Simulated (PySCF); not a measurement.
# Substituent chemical shifts

Parent skeleton `[BH2:1][NH:2][BH2:3]`; one hydrogen on atom 1 is replaced by X. Hydrogens on one atom are averaged.

[PySCF 2.14.0 with density-fitted response routines: geometry: PBE0-D3(BJ)/def2-SVP; GIAO PBE0/pcSseg-1 shieldings; relativity neglected; single conformer; isolated molecule; equivalent nuclei averaged]

δ = σ(ref) − σ, references computed at the same level: BF3·OEt2 for $^{11}$B (100.73 ppm); $^{15}$N (265.67 ppm) vs NH3; $^{1}$H (31.27 ppm) vs TMS.

Parent (X = H): B1 53.5, N2 197.6, B3 53.5, H(B1) 5.61, H(B3) 5.61 ppm. Effects are Δδ = δ(X) − δ(H), positive for deshielding.

Q: Give Δδ (ppm) for X = BCl2, N-pyrrolidinyl, CH2OCH3, Cl, C2H5.

A: 
```tsv
X	SMILES	B1	N2	B3	H(B1)	H(B3)
BCl2	BNBB(Cl)Cl	+2.8	-2.3	+0.0	+0.43	-0.10
N-pyrrolidinyl	BNBN1CCCC1	-26.8	-30.1	-9.6	-1.00	-0.32
CH2OCH3	BNBCOC	+0.7	-8.8	-2.2	+0.01	-0.07
Cl	BNBCl	-6.9	-6.0	-2.1	+0.07	-0.05
C2H5	BNBCC	+3.4	-8.8	-1.9	+0.13	-0.06
```

Q: Which position responds most, and to which substituents?

A: B1: from -26.8 ppm with N-pyrrolidinyl to +3.4 ppm with C2H5.

Experimental scales use liquid or dissolved standards, which lie at an offset from isolated NH3 (liquid NH3: subtract about 20 ppm). Unscaled 15N shifts of sp2 nitrogen come out 20 to 40 ppm too high even then.

Run times: 6 timed runs behind this (PBE0/pcSseg-1 NMR shielding; inputs of 8 to 20 atoms) took 2.9 to 82 s of wall time each (median 25 s), on one thread of various Arm Neoverse and Intel Xeon processors. The hosts were shared with other jobs.
